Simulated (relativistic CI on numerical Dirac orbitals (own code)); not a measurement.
## Ions with 13 electrons, Cm LXXXIV to Lr XCI

Method of calculation: Dirac-Coulomb-Breit CI, separate exchange-only KLI orbitals for each configuration, QED by a radiative potential, unscaled Slater integrals (own radial code, finite nucleus).

CI space (outside the closed core [Ne]): 3s²3p, 3s3p², 3s²3d, 3p³, 3s3p3d, 3p²3d, 3p3d², 3d³. Double excitations out of closed p, d and f shells are left out; levels of such configurations are missing from the list, as are those of other unlisted configurations, and high levels can miss mixing partners.

Energies above each ion's lowest level, in eV. Levels are followed by their leading LS label, which can pass from one level to another where the coupling changes.

```csv
Ion,3s²3p ²P°1/2,3s3p² ⁴P1/2,3s²3p ²P°3/2,3s3p² ⁴P3/2,3s3p² ²D5/2,3s3p² ²P1/2,3s²3d ²D3/2
Cm LXXXIV,0,263.13,1312.8,1529.1,1556,1599.2,1647.8
Bk LXXXV,0,268,1385.1,1605.5,1632.8,1676.6,1725.2
Cf LXXXVI,0,272.78,1461.1,1685.5,1713.2,1757.6,1806.1
Es LXXXVII,0,277.63,1540.9,1769.3,1797.4,1842.4,1890.8
Fm LXXXVIII,0,282.35,1624.6,1857,1885.5,1931,1906.5
Md LXXXIX,0,287.16,1712.6,1948.9,1977.8,2023.9,1998.7
No XC,0,291.92,1804.9,2045.2,2074.4,2121.2,2095.2
Lr XCI,0,296.38,1901.9,2145.8,2175.4,2222.7,2196.1
```

The lowest level keeps the configuration 3s²3p and J = 1/2 throughout.

Between Z = 100 and 103 the energy of 3s3p² ⁴P1/2 follows a local power law Z^1.6. For orientation: electrostatic splittings inside a shell grow about linearly with the screened charge, excitations that change n as its square, and fine structure as its fourth power; written in Z itself the exponents are larger, since the screened charge grows faster in proportion.

Run times: 8 timed runs behind this needed 0.2 to 0.21 s of wall time each (median 0.21 s), on one thread of Intel Xeon Platinum 8375C (Ice Lake). The hosts were shared with other jobs.
